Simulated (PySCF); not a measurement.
Compound: C6H10S.
SMILES with atom numbers: `[CH2:1]=[CH:2][CH2:3][CH:4]1[CH2:5][S:6][CH2:7]1`

NICS is the negative of the GIAO shielding at a point without a nucleus: at the ring centre (0) and 1 Å above and below it (1); zz is the component along the ring normal. Level: GIAO PBE0/pcSseg-1 (PySCF, non-relativistic, gas phase) on the GFN2-xTB geometry, one conformer.

Ring bond lengths (Å), with Mayer bond orders in brackets: C4–C5 1.533 (0.99), C5–S6 1.831 (1.01), S6–C7 1.831 (1.01), C7–C4 1.533 (0.98).

**Question.** Give the NICS values of each ring in ppm.

**Answer.** 
```csv
ring,type,NICS(0),"NICS(1), two faces","NICS(1)zz, two faces",rms pucker (Å),"centre to ring atoms, mean (Å)"
C4–C5–S6–C7,4-membered ring with S; formal bonds all single,-0.9,0.8 / 0.8,7.7 / 8.0,0.08,1.18
```

**Question.** What do they say, and how far can they be read as aromaticity?

**Answer.** 
- C4–C5–S6–C7: mean NICS(1)zz 7.9 ppm, deshielded. C4, C5, C7 have four or more neighbours; no verdict on aromaticity is drawn.

**Question.** At the first NICS(1) probe listed for ring C4–C5–S6–C7, 1 Å off the ring, how large is the induced field along the normal in 11.7 T applied along it?

**Answer.** NICSzz × B0 = 7.7 ppm × 11.7 T = 90 μT, along the applied field.

**Question.** How shielded are the nuclei of the rings and their hydrogens (means over atoms taken as equivalent)?

**Answer.** 
```tsv
atoms	environment	σ isotropic (ppm)
C4	four-membered-ring carbon	148.0
C5 (×2)	sp3 carbon bound to sulfur	151.2
S6	sulfide sulfur	563.7
H on C4	methine hydrogen	28.59
H on C5 (×2)	methylene hydrogen	28.54
H on C5 (×2)	methylene hydrogen	28.68
```

Shape of the structure used: `[CH2:1]=[CH:2][CH2:3][CH:4]1[CH2:5][S:6][CH2:7]1`: C1–C2–C3–C4 -118°, C2–C3–C4–C5 178°.

Run time: a run of the PBE0/pcSseg-1 NMR shielding calculation behind this (17 atoms in its input) took 18 s of wall time on one thread of Intel Xeon 6975P-C, with a peak memory of 0.74 GiB. The host was shared with other jobs, which can slow a run.
